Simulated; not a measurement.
CH4FGaS can be A, `F[CH2][GaH][SH]`, or B, `FC[S][GaH2]`.

Isolated molecules relaxed with PBE0-D4/def2-TZVP; ΔE leaves out vibrations. CBS: MP2 limit from def2 TZ/QZ plus the TZ coupled-cluster correction, frozen cores. Functionals use def2-TZVPP. B3LYP here is the variant with VWN-RPA as its local correlation; programs differ in this. For Ga outer-core shells are correlated without core-valence functions, which leaves a few kJ/mol of doubt a bond. Scalar relativity is left out up to krypton. Each species was taken in one conformer, which may not be the lowest.

A:

```xyz
8

F     0.317   -1.691   -0.315
C     0.580   -0.721    0.646
Ga   -0.227    1.023    0.128
S    -1.314    1.028   -1.774
H     1.667   -0.637    0.757
H     0.180   -1.074    1.603
H    -0.147    2.347    0.950
H    -1.057   -0.274   -1.994
```

B:

```xyz
8

F     1.182    1.652    0.077
C     0.528    0.895   -0.866
S    -1.160    0.508   -0.357
Ga   -0.786   -1.153    1.039
H     1.107   -0.015   -1.029
H     0.464    1.477   -1.787
H     0.686   -1.672    1.105
H    -2.021   -1.693    1.819
```

Q: Which isomer does CCSD(T)/CBS put lower? Give the gap. (An estimate is asked.)

A: the program gave: A, by 25.6 kJ/mol.

Q: Give E(B) − E(A) in kJ/mol with B3LYP, r2SCAN-D4, B2PLYP, PBE0-D4, ωB97M-V, CCSD/def2-TZVPP, HF/def2-TZVPP. (Best estimate.)

A: the program gave: B3LYP 24.3, r2SCAN-D4 22.3, B2PLYP 24.2, PBE0-D4 21.3, ωB97M-V 22.7, CCSD/def2-TZVPP 26.7, HF/def2-TZVPP 20.3. None reverses the order clearly.

Largest T1 diagnostic: 0.013.

In def2-TZVPP, CCSD(T) changes the Hartree–Fock value by +5.4 kJ/mol (the triples alone add −1.0 kJ/mol) and MP2 changes it by +4.9 kJ/mol.

Wall-clock times of runs on species here (8 atoms): PBE0-D4/def2-TZVPP single point (2 runs), 0.95 to 1.9 s each; r2SCAN-D4/def2-TZVPP single point (2 runs), 1.3 to 2.9 s each; wB97M-V/def2-TZVPP single point (2 runs), 3 to 7 s each; PBE0-D4/def2-TZVP relaxation (2 runs), 7.5 to 54 s each; CCSD(T)/def2-TZVPP single point (2 runs), 23 to 60 s each; PBE0-D4/def2-TZVP vibrational analysis, 73 s. They ran on 4 threads of AMD EPYC 9B45 or Arm Neoverse V2. The hosts were shared, so the times are rough. The program was a development build.
